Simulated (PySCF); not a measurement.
Two species compared at the same levels of theory.

First species: C₅H₆F₃O₂P.
SMILES: `CC#C[P@](=O)(O)CC(F)(F)F`

Second species: C6H10NPS.
Atom-mapped SMILES: `[CH3:1][P:2]([CH3:3])(=[NH:4])[c:5]1[cH:6][cH:7][s:8][cH:9]1` (hydrogens: H10, H11, H12 on C1; H13, H14, H15 on C3; H16 on N4; H17 on C6; H18 on C7; H19 on C9)

Levels: PBE0/pcSseg-1 for dipole moment, HOMO energy, LUMO energy and HOMO–LUMO gap; GFN2-xTB for rotational constant A and rotational constant C. Geometries: GFN2-xTB. All species are isolated and taken at one optimised geometry, non-relativistic unless stated. Electronic properties by PySCF.

The conformers computed, where there is a choice (atom-mapped SMILES and torsion angles):
- `[CH3:1][C:2]#[C:3][P@:4](=[O:5])([OH:6])[CH2:7][C:8]([F:9])([F:10])[F:11]`: C3–P4–C7–C8 -78°, P4–C7–C8–F9 46°, H–O6–P4–C3 115°
- `[CH3:1][P:2]([CH3:3])(=[NH:4])[c:5]1[cH:6][cH:7][s:8][cH:9]1`: C1–P2–C5–C6 176°

**Question.** Which has the higher rotational constant C?

**Answer.** The second: 0.660 GHz against 0.533 GHz, a difference of 0.127 GHz.

**Question.** Which has the higher HOMO energy?

**Answer.** The second: -6.25 eV against -8.23 eV, a difference of 1.98 eV.

**Question.** Which has the higher HOMO–LUMO gap?

**Answer.** The first: 7.90 eV against 5.46 eV, a difference of 2.44 eV.

**Question.** Which has the higher LUMO energy?

**Answer.** The first: -0.33 eV against -0.79 eV, a difference of 0.46 eV.

**Question.** Which has the higher rotational constant A?

**Answer.** The second: 2.457 GHz against 1.198 GHz, a difference of 1.259 GHz.

**Question.** Which has the higher dipole moment?

**Answer.** The first: 4.46 D against 2.86 D, a difference of 1.60 D.

On the first: In atomic units the dipole is 1.75 e·bohr (1 au = 2.5417 D).

On the second: The dipole equals about 9.5 × 10⁻³⁰ C·m (1 D = 3.33564 × 10⁻³⁰ C·m). A dipole of 2.86 D is allowed in C1, and pure rotational transitions are dipole-allowed.

Time and hardware: of two timed runs behind this (PBE0/pcSseg-1 NMR shielding; inputs of 17 to 19 atoms), the shorter needed 47 s of wall time and the longer 69 s, on one thread of Arm Neoverse V1 (where recorded). Some hosts were shared, so the times are rough.
